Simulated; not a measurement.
The numbers below are computed, except where a source is named.
Species: Bh. Configuration: [Rn] 5f14 6d4.75 7s2 7p0.25 (fractional occupations, a model configuration).

Level of theory: scalar-relativistic Kohn-Sham, LDA (Slater exchange, Perdew-Wang correlation), spin-polarised, spherical densities, finite nucleus; open shells are filled with parallel spins first (spin-orbit coupling, left out, can overturn this in heavy ions); Fermi nuclear charge, rms radius 5.97 fm (estimated from 0.836 A^(1/3) + 0.57 fm) (a radial shooting solver on a logarithmic mesh with Libxc functionals).

Energy parts (eV):
part                       energy
total                 -1128192.35
kinetic                1438253.27
electron-nucleus      -2958125.85
Hartree                 408169.01
exchange-correlation    -16488.78

Orbitals (lengths in bohr, moments of r in powers of bohr; r(max) is where P^2 peaks):
orbital  occ.  eigenvalue (eV)       <r^4>      <r^2>    r(max)      <r>
1s up       1        -169743.0   8.325e-08  0.0001651  0.005946  0.01070
1s down     1        -169743.0   8.325e-08  0.0001651  0.005946  0.01070
2s up       1        -33793.74  0.00001046   0.002415   0.03750  0.04486
2s down     1        -33793.64  0.00001046   0.002415   0.03750  0.04486
2p up       3        -26206.23  0.00001161   0.002398   0.03390  0.04413
2p down     3        -26206.13  0.00001161   0.002398   0.03390  0.04412
3s up       1        -8933.896   0.0003698    0.01561    0.1077   0.1166
3s down     1        -8933.850   0.0003698    0.01561    0.1077   0.1166
3p up       3        -6894.359   0.0005124    0.01809    0.1147   0.1247
3p down     3        -6894.313   0.0005124    0.01809    0.1147   0.1247
3d up       5        -5529.066   0.0004076    0.01533   0.09467   0.1146
3d down     5        -5528.994   0.0004076    0.01533   0.09467   0.1146
4s up       1        -2478.300    0.006990    0.07005    0.2387   0.2491
4s down     1        -2478.213    0.006989    0.07005    0.2387   0.2491
4p up       3        -1816.753     0.01079    0.08642    0.2633   0.2759
4p down     3        -1816.668     0.01079    0.08642    0.2633   0.2759
4d up       5        -1296.929     0.01314    0.09316    0.2659   0.2848
4d down     5        -1296.831     0.01314    0.09316    0.2659   0.2848
4f up       7        -795.4086     0.01241    0.08551    0.2249   0.2721
4f down     7        -795.3173     0.01240    0.08551    0.2249   0.2720
5s up       1        -608.5985      0.1054     0.2754    0.4787   0.4962
5s down     1        -608.4096      0.1054     0.2754    0.4787   0.4962
5p up       3        -390.8961      0.1873     0.3640    0.5429   0.5695
5p down     3        -390.7178      0.1872     0.3640    0.5429   0.5694
5d up       5        -206.0929      0.3387     0.4780    0.6002   0.6492
5d down     5        -205.8889      0.3373     0.4774    0.6002   0.6488
6s up       1         -98.8295       2.185      1.240    0.9755    1.054
6s down     1         -97.8436       2.137      1.227    0.9733    1.049
6p up       3         -45.3510       5.957      2.001     1.191    1.334
6p down     3         -43.5804       5.782      1.970     1.184    1.324
5f up       7         -37.0715       1.234     0.8213    0.6867   0.8333
5f down     7         -36.5630       1.181     0.8080    0.6860   0.8276
7s up       1          -8.6340       123.1      8.891     2.400    2.804
7s down     1          -6.7630       158.9      9.910     2.456    2.948
6d up    4.75          -6.0625       56.49      5.455     1.661    2.147
6d down     0          -3.8191       80.82      6.157     1.651    2.251
7p up    0.25          -1.8132        1052      24.34     3.633    4.571
7p down     0          -1.0775        2074      32.96     4.028    5.271

The highest occupied level is 7p up at -1.813 eV. The configuration is held as typed, so some empty levels lie below it. Spin moment in Bohr magnetons: 5.

Time and hardware: the run behind this took 0.22 s on one thread (processor not recorded).
